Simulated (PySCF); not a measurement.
Level of theory: PBE0-D4/def2-TZVP (PySCF). All species are isolated molecules in the gas phase. One relaxed conformer stands for a flexible species; it need not be the lowest. Excitations are Tamm–Dancoff values on a coarser integration grid. The basis has no diffuse functions, so Rydberg states are missing or too high.

Reference species (SMILES): `C1CC1N` (neutral, multiplicity 1).

The S1 oscillator strength comes out as 0.014, the S1 excitation (TDA) is 6.71 eV and the S1–T1 gap (TDA) comes out as 0.37 eV. The brightest of the four lowest singlets (TDA) is 7.79 eV.

After one change: the S1 oscillator strength drops by 0.014; the S1 excitation (TDA) drops by 1.71 eV; the S1–T1 gap (TDA) rises by 0.52 eV; the brightest of the four lowest singlets (TDA) rises by 0.29 eV.

Question: What was changed between the two runs? The new species is one of these.
A) `C/C=C/N`
B) `C/C=N\C`
C) `C=CNC` (C–C–N–C torsion 152°)
D) `C/C=C\N`

Answer: B, `C/C=N\C`
